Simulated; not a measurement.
Results of a calculation; reference values are marked as such.
Valence configurations of the dubnium ion Db+ (all share [Rn]). Level of theory: Dirac Kohn-Sham, PBE, spin-unpolarised, spherical densities, finite nucleus; open shells are shared between the two j in proportion to 2j + 1; Fermi nuclear charge, rms radius 5.96 fm (estimated from 0.836 A^(1/3) + 0.57 fm) (a radial shooting solver on a logarithmic mesh with Libxc functionals). Energies are relative to 5f14 6d2 7s2; eigenvalues in eV.

| valence | E (eV) | e(5f5/2) | e(5f7/2) | e(6d3/2) | e(6d5/2) | e(7p1/2) |
|---|---|---|---|---|---|---|
| 5f14 6d2 7s2 | 0.000 | -33.702 | -30.367 | -11.478 | -10.131 | - |
| 5f13.5 6d2 7s2 7p0.5 | 13.394 | -38.258 | -34.858 | -13.430 | -11.905 | -9.132 |
| 5f14 6d4 | 5.924 | -30.890 | -27.561 | -9.763 | -8.565 | - |
| 5f14 6d2.5 7s1.5 | 1.383 | -32.941 | -29.607 | -11.012 | -9.705 | - |
| 5f14 6d1 7s2 7p1 | 4.356 | -37.156 | -33.814 | -13.915 | -12.421 | -9.627 |
| 5f13.5 6d2.5 7s2 | 11.097 | -36.519 | -33.122 | -12.183 | -10.733 | - |
| 5f13 6d3 7s2 | 23.268 | -39.337 | -35.880 | -12.872 | -11.318 | - |
| 5f12 6d4 7s2 | 50.869 | -44.991 | -41.411 | -14.208 | -12.451 | - |
| 5f14 6d3 7s1 | 2.835 | -32.217 | -28.885 | -10.570 | -9.301 | - |
| 5f13 6d2 7s2 7p1 | 28.719 | -42.893 | -39.429 | -15.423 | -13.721 | -9.983 |

NIST lists [Rn] 5f14 6d2 7s2 as the ground configuration; this level of theory agrees among the configurations tried. The energies are those of spherical spin-averaged densities, not of single terms.

Run times: 10 timed runs behind this took 0.23 to 0.25 s of wall time each (median 0.24 s), on one thread (processor not recorded).
